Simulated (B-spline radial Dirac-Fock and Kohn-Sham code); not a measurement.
Method: ΔSCF Dirac-Fock with Breit, self-energy and vacuum polarisation, finite nucleus, configuration average. Computed with a radial finite-basis atomic code. Free neutral atoms.

Question: Order these X-ray lines by photon energy, lowest first.
A. In Kβ3
B. Es Lη
C. Np Lγ6
D. Sn Kβ3
E. Fr Lβ4
F. Rh Kβ1

Answer: E (14318.1 eV), B (18875.8 eV), C (21487.8 eV), F (22720.3 eV), A (27233.4 eV), D (28439.5 eV).
